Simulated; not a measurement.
All-electron atom: Lr in [Rn] 5f14 7p3 (not the ground configuration).

Method: scalar-relativistic Kohn-Sham, LDA (Slater exchange, Perdew-Zunger correlation), spin-polarised, spherical densities, point nucleus; open shells are filled with parallel spins first (spin-orbit coupling, left out, can overturn this in heavy ions); computed with a radial shooting solver on a logarithmic mesh with Libxc functionals.

Energy parts (eV):
| part | energy |
|---|---|
| total | -1021265.48 |
| kinetic | 1279151.46 |
| electron-nucleus | -2657790.80 |
| Hartree | 372743.68 |
| exchange-correlation | -15369.82 |

Orbitals (lengths in bohr, moments of r in powers of bohr; <r^-3> diverges for s and p1/2):
| orbital | occ. | eigenvalue (eV) | <r^-3> | <r^4> | <r> |
|---|---|---|---|---|---|
| 1s up | 1 | -154244.4 | - | 1.034e-07 | 0.01138 |
| 1s down | 1 | -154244.4 | - | 1.034e-07 | 0.01138 |
| 2s up | 1 | -30184.91 | - | 0.00001332 | 0.04778 |
| 2s down | 1 | -30184.90 | - | 0.00001332 | 0.04778 |
| 2p up | 3 | -23827.97 | 78210 | 0.00001405 | 0.04635 |
| 2p down | 3 | -23827.96 | 78210 | 0.00001405 | 0.04635 |
| 3s up | 1 | -7887.486 | - | 0.0004702 | 0.1239 |
| 3s down | 1 | -7887.480 | - | 0.0004702 | 0.1239 |
| 3p up | 3 | -6169.608 | 19850 | 0.0006266 | 0.1312 |
| 3p down | 3 | -6169.602 | 19850 | 0.0006266 | 0.1312 |
| 3d up | 5 | -4952.869 | 1955 | 0.0004933 | 0.1202 |
| 3d down | 5 | -4952.863 | 1955 | 0.0004933 | 0.1202 |
| 4s up | 1 | -2139.533 | - | 0.009017 | 0.2655 |
| 4s down | 1 | -2139.523 | - | 0.009017 | 0.2655 |
| 4p up | 3 | -1582.327 | 5537 | 0.01354 | 0.2919 |
| 4p down | 3 | -1582.316 | 5537 | 0.01354 | 0.2919 |
| 4d up | 5 | -1118.921 | 507.4 | 0.01654 | 0.3014 |
| 4d down | 5 | -1118.910 | 507.4 | 0.01654 | 0.3014 |
| 4f up | 7 | -659.0492 | 117.9 | 0.01622 | 0.2898 |
| 4f down | 7 | -659.0391 | 117.9 | 0.01622 | 0.2898 |
| 5s up | 1 | -505.9505 | - | 0.1416 | 0.5339 |
| 5s down | 1 | -505.9335 | - | 0.1416 | 0.5339 |
| 5p up | 3 | -325.2022 | 1476 | 0.2481 | 0.6102 |
| 5p down | 3 | -325.1853 | 1476 | 0.2481 | 0.6102 |
| 5d up | 5 | -163.9668 | 114.3 | 0.4700 | 0.7020 |
| 5d down | 5 | -163.9428 | 114.4 | 0.4698 | 0.7020 |
| 6s up | 1 | -77.4411 | - | 3.360 | 1.169 |
| 6s down | 1 | -77.3613 | - | 3.352 | 1.169 |
| 6p up | 3 | -35.9850 | 220.9 | 9.707 | 1.498 |
| 6p down | 3 | -35.8514 | 222.0 | 9.478 | 1.493 |
| 5f up | 7 | -17.8695 | 14.78 | 3.002 | 0.9888 |
| 5f down | 7 | -17.8073 | 14.81 | 2.904 | 0.9863 |
| 7s up | 0 | -9.1178 | - | 189.2 | 3.155 |
| 7s down | 0 | -7.8337 | - | 174.1 | 3.068 |
| 6d up | 0 | -5.8628 | 6.219 | 121.5 | 2.606 |
| 6d down | 0 | -5.0737 | 7.016 | 97.40 | 2.470 |
| 7p up | 3 | -3.5396 | 18.32 | 819.3 | 4.528 |
| 7p down | 0 | -1.9897 | 16.72 | 1288 | 4.872 |

The highest occupied level is 7p up at -3.540 eV. The configuration is held as typed, so some empty levels lie below it. Spin moment in Bohr magnetons: 3. Summed over all electrons, <r^2> = 116.4 bohr^2, which gives a Langevin (diamagnetic) susceptibility term of -92.2 x 10^-6 cm^3/mol. The density falls to 0.001 e/bohr^3 at r = 5.82 bohr.

The run behind this needed 0.51 s of wall time on one thread (processor not recorded).
